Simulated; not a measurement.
`C[Se][Ga]([F])[F]` → `[CH2]` (triplet) + `[F][Ga]([F])[SeH]` at 700 K and 1 bar (formal loss of a carbene).

Isolated molecules relaxed with PBE0-D4/def2-TZVP; ΔE leaves out vibrations. CCSD(T)/CBS is the MP2 limit (def2-TZVPP, def2-QZVPP) plus CCSD(T) − MP2 in def2-TZVPP, frozen cores. This one scheme is used for every species. Triplets are unrestricted, without spin–orbit coupling. For Ga, Se outer-core shells are correlated without core-valence functions, which leaves a few kJ/mol of doubt a bond. Scalar relativity is left out up to krypton. Each species was taken in one conformer, which may not be the lowest.

| species | CCSD(T)/CBS energy (Eh) | H − E (kJ/mol) | S (J/(mol·K)) |
| --- | --- | --- | --- |
| `C[Se][Ga]([F])[F]` | -4564.21286 | 184.8 | 502.7 |
| `[CH2]` (triplet) | -39.09499 | 70.4 | 226.8 |
| `[F][Ga]([F])[SeH]` | -4524.95394 | 87.9 | 419.1 |

H − E and S are ideal-gas, rigid-rotor, harmonic terms from PBE0-D4/def2-TZVP, for one conformer and one mirror image of each species, with the whole ground term of open shells counted as degenerate. 1 Eh = 2625.50 kJ/mol, R = 8.31446 J/(mol·K).

Question: By hand: ΔE, ΔH, ΔS and ΔG.

Answer: ΔE = (-39.09499) + (-4524.95394) − (-4564.21286) = 0.16393 Eh = 430.4 kJ/mol. Δ(H − E) = 70.4 + 87.9 − 184.8 = -26.5, so ΔH = 403.9 kJ/mol. ΔS = 226.8 + 419.1 − 502.7 = 143.2 J/(mol·K). ΔG = 403.9 − 700 × (143.2)/1000 = 303.7 kJ/mol.

Question: By hand: the equilibrium constant, and the temperature at which ΔG would vanish if ΔH and ΔS stayed fixed.

Answer: log₁₀ K = −ΔG/(RT ln 10) = -22.7. ΔG = 0 at ΔH/ΔS = 2821 K, far beyond where these terms or the molecules hold.

The number of gas molecules changes by +1, which sets the sign of ΔS. A doubt of 5 kJ/mol in ΔE shifts log₁₀ K by 0.4 here. Other conformers and mirror images would add mixing entropy, several J/(mol·K) or more a flexible species. Modes under 60 cm⁻¹, often nearly free rotors, make the harmonic entropy too high. A triplet takes part, so the spin changes. These are equilibria of isolated gas molecules and say nothing of rates. Largest T1 diagnostic: 0.013 (customary marks: 0.02 for closed shells, 0.045 for open ones).

Wall times of runs on species here (3 to 8 atoms): PBE0-D4/def2-TZVPP single point (3 runs), 0.5 to 4.6 s each on 2 to 4 threads; CCSD(T)/def2-TZVPP single point (3 runs), 1 s to 5 min each on 2 to 4 threads, plus one NVIDIA H100 GPU for one of the runs; CCSD(T)/def2-QZVPP single point (2 runs), 5.5 to 12 s each on 2 threads, plus one NVIDIA H100 GPU for one of the runs; MP2/def2-QZVPP single point, 27 s on 4 threads; PBE0-D4/def2-TZVP relaxation (3 runs), 2.4 to 43 s each on 2 to 4 threads; PBE0-D4/def2-TZVP vibrational analysis (3 runs), 1.9 s to 3 min each on 2 to 4 threads. They ran on AMD EPYC 7R13 or Arm Neoverse V1. The hosts and some GPUs were shared with other jobs. The program was a development build.
